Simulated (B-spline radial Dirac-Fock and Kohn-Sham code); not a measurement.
# Binding energies of No⁵³⁺

System: the No⁵³⁺ ion, configuration [Kr] 4d10 4f3; nuclear rms radius 5.8989 fm (A = 259).

The computed values come from an atomic code on a B-spline grid: Dirac-Fock ΔSCF + Breit + QED. The model has no electron correlation. Energies are counted from the vacuum level.

All terms are in eV, carry their sign (relaxation lowers the binding energy) and add up to the binding energy; ⟨r⟩ is the mean radius of the orbital in the initial state.

```
subshell  −ε (Koopmans)  relaxation    Breit  self-energy  vacuum polarisation  binding energy  ⟨r⟩ (bohr)
       K       153022.1      -83.51  -694.20      -527.52               155.30        151872.2       0.012
      L1        32089.4      -37.74   -92.99       -93.23                27.03         31892.5       0.048
      L2        31125.9      -44.32  -153.40       -13.77                 4.71         30919.2       0.038
      L3        24632.4      -35.97   -75.24        -8.78                -0.72         24511.6       0.050
      M1        10342.8      -12.78   -20.49       -22.23                 6.54         10293.8       0.125
      M2         9904.9      -14.27   -33.34        -3.96                 1.28          9854.6       0.116
      M3         8332.7      -11.16   -15.86        -2.57                -0.22          8302.9       0.136
      M4         7668.8      -14.08   -14.47         1.16                -0.25          7641.1       0.117
      M5         7372.9      -13.03    -9.94         0.45                -0.23          7350.2       0.123
      N1         4483.4       -2.41    -6.35        -6.89                 2.04          4469.8       0.258
      N2         4279.2       -2.64   -10.04        -1.20                 0.41          4265.7       0.254
      N3         3787.6       -1.94    -4.59        -0.81                -0.07          3780.2       0.285
      N4         3472.1       -2.25    -4.03         0.32                -0.08          3466.0       0.274
      N5         3380.4       -2.01    -2.67         0.11                -0.07          3375.7       0.282
    N6,7         3007.0       -2.54    -0.89         0.28                -0.05          3003.8       0.259
```

For the deepest level, K (1s), the Breit terms make up -0.457 % of the binding energy, QED -0.245 % and orbital relaxation -0.055 %.

Spin-orbit splittings: 2p 6407.5 eV, 3p 1551.7 eV, 3d 290.9 eV, 4p 485.5 eV, 4d 90.27 eV.

Going to the tabulated ground configuration of the next ion removes an electron from N6,7 (4f), computed at 3003.8 eV. NIST lists 2950 ± 150 eV as the ionisation energy of this species (theoretical), -53.82 eV from the computed value, within the stated uncertainty.
